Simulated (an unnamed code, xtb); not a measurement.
**C5H11ClO: 8 structures ranked**

8 gas-phase structures of C5H11ClO, from a drawn sample of its isomers (lower ones may exist). Each was relaxed with GFN2-xTB; where two conformers were screened, the lower at r2SCAN-D4/def2-SVP//GFN2-xTB is listed:

A. `CC(C)(CO)CCl`, a singlet
B. `COCC[C@H](C)Cl`, a singlet
C. `CO[C@H](C)CCCl`, a singlet
D. `CC[C@H](CO)CCl`, a singlet
E. `C[C@H](Cl)C[C@@H](C)O`, a singlet
F. `CC(C)OCCCl`, a singlet
G. `OCCCCCCl`, a singlet
H. `COC(C)(C)CCl`, a singlet

Problem. Which do you expect lowest at r2SCAN-D4/def2-SVP//GFN2-xTB, and how would the others follow?

Solution. Calculated order at r2SCAN-D4/def2-SVP//GFN2-xTB: E (0.0), A (2.6), D (4.5), G (6.8), B (9.4), F (9.4), C (9.9), H (10.3) kcal/mol. Less than 1 kcal/mol parts B and F; F and C; C and H, so the order within those pairs means little.

Energies above the lowest of each column, in kcal/mol; the last columns are at r2SCAN-D4/def2-SVP geometries and were run for some of them only (a dash: not run or not comparable):

```csv
structure,GFN2-xTB,HF/STO-3G,r2SCAN-D4/def2-SVP//GFN2-xTB,r2SCAN-D4/def2-SVP,CCSD(T)/def2-SVP + ΔMP2/def2-TZVPP
E,0.0,1.9,0.0,0.0,0.0
A,1.1,5.8,2.6,2.8,2.3
D,4.9,5.6,4.5,4.4,4.3
G,4.9,5.4,6.8,6.8,6.8
B,3.8,0.0,9.4,9.6,–
F,5.3,0.0,9.4,–,–
C,5.0,0.7,9.9,–,–
H,4.0,3.9,10.3,–,–
```

CCSD(T)/def2-SVP + ΔMP2/def2-TZVPP puts E lowest of those it was run on; HF/STO-3G picks B. Some further structures that were screened fall inside this span and aren't listed. Flexible structures stand in one conformer each, not always the lowest. Frequencies (GFN2-xTB) were run for A, D, E, G alone. ΔMP2 is the change of the MP2 energy from the smaller to the larger basis.

Over these structures GFN2-xTB departs from r2SCAN-D4/def2-SVP//GFN2-xTB by 2.2 kcal/mol on average once a common shift is removed. The r2SCAN-D4/def2-SVP//GFN2-xTB energy: about 2.3 s on a shared host (unnamed code, xtb 6.7.1).

Hardware used for the timed runs behind this: 4 threads of Arm Neoverse V1. The machines were shared, and the unnamed code was a development build.
